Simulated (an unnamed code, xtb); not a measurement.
Two structures of C2H5GeO

Structure I: a doublet given by its coordinates. Structure II: a doublet given by its coordinates. Both are isolated molecules in the gas phase, relaxed with BLYP-D3(BJ)/def2-SVP.

I (Å):

```yaml
atoms:
  - { symbol: C, position_ang: [0.7852, 0.7980, 0.0019] }
  - { symbol: C, position_ang: [0.3677, 1.4884, -1.1597] }
  - { symbol: Ge, position_ang: [1.6987, -0.3593, -1.8753] }
  - { symbol: O, position_ang: [0.3019, -1.5439, -2.0773] }
  - { symbol: H, position_ang: [-0.5410, -1.3127, -1.6409] }
  - { symbol: H, position_ang: [1.6432, 1.1522, 0.5926] }
  - { symbol: H, position_ang: [0.1403, 0.0480, 0.4836] }
  - { symbol: H, position_ang: [-0.6145, 1.2964, -1.6165] }
  - { symbol: H, position_ang: [0.8918, 2.3947, -1.4981] }
```

Close contacts (Å): C1–C2 1.41, C1–Ge3 2.39, C2–Ge3 2.39, Ge3–O4 1.84, C1–H6 1.10, C1–H7 1.10, C2–H8 1.10, C2–H9 1.10, O4–H5 0.98.

II (Å):

```xyz
9

C     0.1177    0.7543    0.0563
C     0.3461    1.5676   -1.0789
Ge    1.9000   -0.1812   -1.1377
O     0.6743   -1.1938   -2.1097
H     1.1359   -1.9365   -2.5485
H     0.4981    1.0443    1.0474
H    -0.6255   -0.0548    0.0201
H     0.9094    2.5095   -0.9976
H    -0.2178    1.3976   -2.0071
```

Close contacts (Å): C1–C2 1.42, C1–Ge3 2.34, C2–Ge3 2.34, Ge3–O4 1.86, C1–H6 1.10, C1–H7 1.10, C2–H8 1.10, C2–H9 1.10, O4–H5 0.98.

Energies in hartree; the thermal terms are from BLYP-D3(BJ)/def2-SVP harmonic frequencies (ideal gas, rigid rotor, one conformer each, 1000 K, 1 atm) and include the zero-point energy:

```
                               I            II
E, CCSD(T)/def2-SVP  −2229.172805  −2229.176480
    E, MP2/def2-SVP  −2229.120894  −2229.124642
  E, MP2/def2-TZVPP  −2229.712420  −2229.715947
  zero-point energy      0.061832      0.062506
      H(1000 K) − E      0.106298      0.106508
      G(1000 K) − E     −0.085361     −0.083320
```

Problem. Correct the CCSD(T) difference for the basis set by the MP2 change, then work out ΔE, ΔE₀, ΔH and ΔG for I → II in kcal/mol (1 Eh = 627.51 kcal/mol) and the equilibrium ratio [II]/[I].

Solution. 1. Differences II − I: CCSD(T) −0.003675, MP2 in the small set −0.003748, MP2 in the large set −0.003527 Eh.
2. ΔE = −0.003675 + (−0.003527 − (−0.003748)) = −0.003454 Eh = −2.17 kcal/mol.
3. ΔE₀ = ΔE + ΔZPE = −0.003454 + (+0.000674) Eh = −1.74 kcal/mol.
4. ΔH = ΔE + (+0.000210) Eh = −2.04 kcal/mol.
5. ΔG = ΔE + (+0.002041) Eh = −0.89 kcal/mol, so ΔS = (ΔH − ΔG)/T = −4.8 J/(mol K).
6. kT = 3.1668 mEh, so K = [II]/[I] = exp(−ΔG/kT) = exp(+0.45) ≈ 1.6.

The two are too close for this level to say which is favoured. An error of 1 kcal/mol in ΔG would change K by a factor of 1.7. Mirror images and further conformers aren't counted.

Other levels gave ΔE = −1.3 (BLYP-D3(BJ)/def2-SVP); −2.0 (HF/def2-SVP); −2.4 (MP2/def2-SVP); −2.3 (CCSD(T)/def2-SVP) kcal/mol. Open shells are spin-unrestricted. The correlated steps freeze 12 core orbitals; the filled d shell of Ge is correlated, in a basis made for valence electrons. Programs: unnamed code.

Timing: 14 timed runs behind this (inputs of 9 atoms) took 0.4 s to 2.8 min of wall time each (median 36 s), on 2 threads of Intel Xeon at 2.5 GHz (Skylake/Cascade Lake). The hosts were shared with other jobs. The unnamed code was a development build.
